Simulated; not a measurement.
A set of 12 reactions (ligand exchange), with CCSD(T)/CBS values in kJ/mol:

| reaction | ΔE |
| --- | --- |
| `CBNBN` + `N[SiH](O)F` → `CBO[SiH](N)F` + `NBN` | -11.5 |
| `C=C([SiH3])C[SiH3]` + `N=CCF` → `FC/C=N\[SiH3]` + `C=C(C)[SiH3]` | -29.4 |
| `CC1=CC(C(F)(F)F)=[O+][Ti-]([OH])([OH])([F])[O]1` + HCl → `CC1=CC(C(F)(F)F)=[O+][Ti-]([OH])([F])([Cl])[O]1` + H₂O | -29.9 |
| `C[O][Zn][CH3]` + H–F → `C[O][Zn][F]` + CH₄ | -77.1 |
| `C[O][SnH]([SH])[O]C` + NH₃ → `C[O][SnH]([NH2])[O]C` + H₂S | 68.5 |
| `[F][Al]([Br])[Br]` + HBr → `[Br][Al]([Br])[Br]` + H–F | 16.5 |
| `B[SiH2][SiH2][SiH3]` + `O[SiH2][GeH2][F]` → `BO[SiH2][GeH2][F]` + `[SiH3][SiH2][SiH3]` | -148.2 |
| `[AlH2][SiH]([SiH3])[SiH3]` + NH₃ → `N[SiH]([AlH2])[SiH3]` + SiH₄ | -0.7 |
| `N[SiH2][CH2][GeH2][NH2]` + `[NH2][GeH2][OH]` → `[NH2][GeH2][O][GeH2][NH2]` + `C[SiH2]N` | -56.3 |
| `C=C[SiH2]O` + `O[SiH](F)F` → `C=C[SiH2]O[SiH](F)F` + H₂O | -25.1 |
| `B[SiH](C)N=C` + HCl → `C=N[SiH](C)Cl` + BH₃ | -139.1 |
| `C[NH][In]([CH3])[F]` + `O[Si](O)(O)O` → `[CH3][In]([F])[O][Si](O)(O)O` + CH₃NH₂ | -71.6 |

Gas-phase electronic energies from the program, PBE0-D4/def2-TZVP geometries. CCSD(T)/CBS is the MP2 limit (def2-TZVPP, def2-QZVPP) plus CCSD(T) − MP2 in def2-TZVPP, frozen cores. This one scheme is used for every species. Functionals use def2-TZVPP. B3LYP here is the variant with VWN-RPA as its local correlation; programs differ in this. Elements past krypton have def2 core potentials. For Br, Ge, In, Sn, Ti outer-core shells are correlated without core-valence functions, which leaves a few kJ/mol of doubt a bond. Scalar relativity is left out up to krypton. Each species was taken in one conformer, which may not be the lowest. Close contacts that the SMILES don't draw, and that count in the energies: O···In 2.38 Å in `[CH3][In]([F])[O][Si](O)(O)O`.

Question: Give the mean, mean absolute and largest difference (level minus CCSD(T)/CBS, kJ/mol) for: PBE-D4, r2SCAN-D4, PBE0-D4, ωB97M-V, B2PLYP, PBE, r2SCAN, B3LYP, HF/def2-TZVPP, MP2/def2-TZVPP, SCS-MP2/def2-TZVPP, CCSD/def2-TZVPP, HF/def2-QZVPP, SCS-MP2/def2-QZVPP. (Estimate.)

Answer: The calculation gave: 
```
             level   mean  mean absolute  largest
            PBE-D4    6.7            6.7     13.5
         r2SCAN-D4    1.2            3.3      6.3
           PBE0-D4    4.2            5.0     10.5
           ωB97M-V   -0.3            3.3     -6.2
            B2PLYP   -1.1            6.3     10.5
               PBE    7.0            7.0     14.8
            r2SCAN    1.3            3.6      8.0
             B3LYP    0.2            8.3     16.9
     HF/def2-TZVPP   -9.9           14.4    -27.0
    MP2/def2-TZVPP   -0.6            3.6      8.4
SCS-MP2/def2-TZVPP   -2.3            5.3    -11.4
   CCSD/def2-TZVPP    0.1            4.1      6.6
     HF/def2-QZVPP  -10.9           15.4    -33.3
SCS-MP2/def2-QZVPP   -3.2            4.9    -10.0
```

The largest T1 diagnostic in the set is 0.021, for `CC1=CC(C(F)(F)F)=[O+][Ti-]([OH])([F])([Cl])[O]1` (customary mark 0.02).

CCSD(T)/CBS is a level of theory with its own doubt, and the functionals carry their triple-zeta basis error, so these figures describe this set and don't rank the functionals.

Wall-clock times of runs on species here (2 to 20 atoms): PBE0-D4/def2-TZVPP single point (44 runs), 0.15 to 10 s each on 2 to 11 threads, plus one NVIDIA H100 GPU for 9 of the runs; r2SCAN-D4/def2-TZVPP single point (44 runs), 0.45 to 43 s each on 2 to 11 threads, plus one NVIDIA H100 GPU for 9 of the runs; CCSD(T)/def2-QZVPP single point (11 runs), 0.75 to 34 s each on 2 threads, plus one NVIDIA H100 GPU for 2 of the runs; wB97M-V/def2-TZVPP single point (44 runs), 0.55 to 32 s each on 2 to 11 threads, plus one NVIDIA H100 GPU for 9 of the runs; PBE0-D4/def2-TZVP relaxation (44 runs), 0.6 s to 6.3 min each on 2 to 11 threads, plus one NVIDIA H100 GPU for 11 of the runs; PBE0-D4/def2-TZVP vibrational analysis (28 runs), 0.8 s to 4.7 min each on 2 to 4 threads, plus one NVIDIA H100 GPU for 3 of the runs. They ran on various AMD EPYC, Arm Neoverse and Intel Xeon processors (where recorded). Some hosts and some GPUs were shared, so the times are rough. The program was a development build.
